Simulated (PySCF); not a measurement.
## MP2, SCS-MP2 and SOS-MP2 from spin components

System: HN (imidogen, NH), closed-shell singlet, geometry from GFN2-xTB. The ground state is a triplet; this singlet is an excited state that needs two configurations, so MP2 on one RHF determinant describes it poorly and the numbers only illustrate the scaling. Level: MP2/6-31G (PySCF). Sums are taken with unrounded values, so a last digit can differ.

Input for PySCF:
```python
from pyscf import gto, scf, mp

mol = gto.Mole()
mol.atom = '''
    N    -0.000000   -0.000000   -0.127957
    H     0.000000    0.000000    0.895702
'''
mol.basis = '6-31g'
mol.charge = 0
mol.spin = 0
mol.verbose = 5
mol.build()

mf = scf.RHF(mol)
mf.kernel()

pt = mp.MP2(mf)
pt.kernel()
print('E(MP2) = %.10f' % pt.e_tot)
```

It gave an SCF energy of -54.835674 Eh, a same-spin correlation energy of -0.010992 Eh and an opposite-spin one of -0.060187 Eh.

Task: Work out the MP2, SCS-MP2 (6/5 and 1/3) and SOS-MP2 (1.3 and 0) correlation and total energies.

Result: MP2: -0.060187 + (-0.010992) = -0.071179 Eh, total -54.906853 Eh, as the program printed. SCS-MP2: 1.2 × (-0.060187) + (-0.010992)/3 = -0.075888 Eh, total -54.911562 Eh. SOS-MP2: 1.3 × (-0.060187) = -0.078243 Eh, total -54.913917 Eh. Opposite spins carry 85 % of the MP2 correlation; same-spin pairs are already kept apart by exchange.
